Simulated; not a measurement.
Starting geometry of a relaxation: [TaBr4]+ (intended: SMILES [Br][Ta+]([Br])([Br])[Br]), every atom displaced at random, sigma 0.20 A.

```xyz
5

Ta    -0.2431    -0.2084     0.3217
Br     2.0944    -0.3310    -1.1417
Br     0.6859     0.3532     2.1463
Br    -0.6482     2.0153    -1.0104
Br    -1.8890    -1.8290    -0.3160
```
Charge +1, spin multiplicity 1.

Where does a relaxation with PBE0/def2-TZVP with def2 ECPs, restricted as run take it?

After 5 energy evaluations the energy has fallen by 66.6 kcal/mol and the intended bonds are there. The end point (Td): minimum.

Final geometry:
```xyz
5

Ta    -0.0001    -0.0002    -0.0002
Br     1.9556    -0.6215    -1.1633
Br     0.5064     0.3004     2.2837
Br    -0.8374     2.0166    -0.8919
Br    -1.6246    -1.6952    -0.2283
```

Spin–orbit coupling is left out, which matters for heavy atoms. Bonds are judged by distance (1.2 times the sum of covalent radii, 1.32 for bridging hydrogen, 1.5 where pieces are held stiffly; atoms across a flat four-ring of two O, N, S or halogen bridges, and doubly bridged s-block atoms, are not joined).
